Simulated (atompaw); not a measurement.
**LDA (PW92) PAW (atompaw) dataset for cobalt (Co), scalar-relativistic all-electron reference.**

Input for atompaw 4.2.0.5:

```
Co 27
LDA-PW scalarrelativistic loggrid 1500 logderivrange -7 5 301
4 4 3 0 0 0
4 1 0
3 2 7
0 0 0
c
c
c
v
c
v
v
v
2
2.30 2.15 2.15 1.70
y
0.85
n
n
y
2.8
n
modrrkj vanderbiltortho sinc
bessel
2.30
2.30
1.35
1.20
0.90
0.90
PWSCFOUT
UPFDX 0.0125d0 UPFXMIN -7.d0 UPFZMESH 27.d0
END
```

Command:

```bash
atompaw < Co.input > Co.log
```

The program printed (summary file):

```
Completed calculations for Co (AE)

 Exchange-correlation type: LDA, Perdew-Wang correlation

 Radial integration grid is logarithmic
 r0 =   3.0804019E-04 h =   8.3170852E-03   n =      1500 rmax =   8.0000000E+01

 Scalar relativistic calculation

 AEatom converged in  45 iterations
   nz     =  27.00
   delta  =       1.204771658671E-17

 All Electron Orbital energies:
  n  l      occupancy      energy
  1  0      2.0000000E+00 -5.5687926E+02
  2  0      2.0000000E+00 -6.5934394E+01
  3  0      2.0000000E+00 -7.4875116E+00
  4  0      2.0000000E+00 -4.1700828E-01
  2  1      6.0000000E+00 -5.6553003E+01
  3  1      6.0000000E+00 -4.8153025E+00
  4  1      0.0000000E+00 -1.0189657E-01
  3  2      7.0000000E+00 -6.2188665E-01

 Total energy
   Total                    :    -2781.55527062131932

 ---
 Completed calculations for Co (SC)

 Exchange-correlation type: LDA, Perdew-Wang correlation

 Radial integration grid is logarithmic
 r0 =   3.0804019E-04 h =   8.3170852E-03   n =      1500 rmax =   8.0000000E+01

 Scalar relativistic calculation

 SCatom converged in   1 iterations
   nz     =  27.00
   delta  =       4.202291254643E-18

 Valence Electron Orbital energies:
  n  l      occupancy      energy
   4  0      2.0000000E+00 -4.1700828E-01
   3  1      6.0000000E+00 -4.8153025E+00
   4  1      0.0000000E+00 -1.0189657E-01
   3  2      7.0000000E+00 -6.2188665E-01

 Total energy
   Total                    :    -2781.55527062273723
   Valence                  :     -299.47255023869008

 PAW parameters:
       lmax =            2
         rc =    2.3136330595874108
        irc =         1074
   rc_shape =    2.1646814189882306
    rc_vloc =    2.1646814189882306
    rc_core =    1.7006982661802590
   Vloc: truncated form - Vps(r)=A.sin(qr)/r for r<rc
   Projector type: modified RKKJ projectors + Vanderbilt ortho.
   Sinc^2 compensation charge shape zeroed at   2.1647E+00

 Number of basis functions     6
 No.   n  nodes  l      Energy         Cp coeff         Occ
  1    4    3    0   -0.4170083E+00 -0.2939494E+01  0.2000000E+01
  2  999    4    0    0.8500000E+00  0.1171427E+00  0.0000000E+00
  3    3    1    1   -0.4815302E+01  0.3904330E+00  0.6000000E+01
  4    4    2    1   -0.1018966E+00  0.1453305E+02  0.0000000E+00
  5    3    0    2   -0.6218867E+00  0.1254698E+00  0.7000000E+01
  6  999    1    2    0.2800000E+01  0.7367734E-02  0.0000000E+00

 Eigenvalues of overlap operator (in the basis of projectors):
    1        4.71544922E-03
    2        1.26432365E-01
    3        1.88010561E+00
    4        2.59973144E+00
    5        4.26317813E+00
    6        9.70448096E+01

 Orbital leakage outside PAW augmentation regions
   orb  is_core?  %out_of_sphere
   1 0    T          -0.00
   2 0    T           0.00
   3 0    T           0.03
   4 0    F          64.98
   2 1    T           0.00
   3 1    F           0.15
   4 1    F          87.79
   3 2    F           4.98

 Summary of PAW energies
   Total valence energy     :   -299.47255128872087
   Smooth energy            :     86.81423321400884
   One center               :   -386.28678450272969
   Smooth kinetic           :     91.27836078922583
   Vloc energy              :      9.90433180506126
   Smooth exch-corr         :    -15.83375379461453
   One-center xc            :    -97.96355809705268
```

The run took about 7.6 s on one core of a shared server CPU.
